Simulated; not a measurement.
`OBS[SiH3]` + `N=C[O][AlH2]` → `[AlH2][O]/C=N\[SiH3]` + `OBS`  (ligand exchange at the Si–S bond)

Gas-phase electronic energies from the program, PBE0-D4/def2-TZVP geometries. CCSD(T)/CBS is the MP2 limit (def2-TZVPP, def2-QZVPP) plus CCSD(T) − MP2 in def2-TZVPP, frozen cores. Functionals use def2-TZVPP. One conformer a species, not always the lowest.

`OBS[SiH3]`:

Cartesian coordinates in Å:
```
O 1.527 -0.574 -1.052
B 1.148 0.716 -1.041
S -0.277 1.443 -0.159
Si -1.131 -0.182 0.933
H 0.955 -1.168 -0.552
H 1.789 1.499 -1.674
H -0.743 -0.127 2.363
H -0.662 -1.486 0.376
H -2.606 -0.120 0.807
```

`N=C[O][AlH2]`:

Z-matrix (Å, degrees):
```
C
O 1 1.340
N 1 1.258 2 128.6
H 1 1.091 2 112.1 3 178.7
Al 2 1.708 1 137.3 3 39.8
H 3 1.021 1 111.9 2 -0.8
H 5 1.578 2 118.5 1 5.2
H 5 1.572 2 114.8 1 -175.4
```

`[AlH2][O]/C=N\[SiH3]`:

```xyz
11

Al    1.052   -1.165    2.039
O     0.377   -0.412    0.652
C     0.621   -0.512   -0.666
N     0.023    0.126   -1.561
Si   -1.248    1.272   -1.246
H     0.426   -0.721    3.410
H     2.212   -2.210    1.811
H     1.417   -1.225   -0.916
H    -0.770    2.401   -0.401
H    -1.700    1.816   -2.549
H    -2.410    0.629   -0.572
```

`OBS`:

Z-matrix (Å, degrees):
```
B
S 1 1.813
O 1 1.351 2 121.4
H 1 1.193 2 120.6 3 -180.0
H 2 1.340 1 96.0 3 180.0
H 3 0.961 1 115.3 2 0.0
```

| level | ΔE (kcal/mol) |
| --- | --- |
| PBE0 | 2.4 |
| SCS-MP2/def2-QZVPP | 0.4 |

**Question.** What does CCSD(T)/CBS give? (Estimate.)

**Answer.** The program gave: +1.6 kcal/mol. The listed levels differ from it by 0.8, -1.2 kcal/mol.

Largest T1 diagnostic among the species: 0.015.

In def2-TZVPP, CCSD(T) changes the Hartree–Fock value by +2.9 kcal/mol (the triples alone add +0.5 kcal/mol) and MP2 changes it by +2.7 kcal/mol.

CCSD(T)/CBS has its own doubt, a few kJ/mol and more with outer-core shells, so smaller differences from it don't rank the levels.

Wall-clock times of runs on species here (6 to 11 atoms): PBE0-D4/def2-TZVPP single point (4 runs), 0.85 to 5.5 s each on 2 to 4 threads; MP2/def2-QZVPP single point (4 runs), 4.2 to 37 s each on 2 to 4 threads; PBE0-D4/def2-TZVP relaxation (4 runs), 6 s to 1.9 min each on 2 to 4 threads; CCSD(T)/def2-TZVPP single point (4 runs), 6 s to 3.8 min each on 2 to 4 threads; PBE0-D4/def2-TZVP vibrational analysis (3 runs), 20 s to 1.9 min each on 2 threads. They ran on various Arm Neoverse processors (where recorded). Some hosts were shared, and the program was a development build.
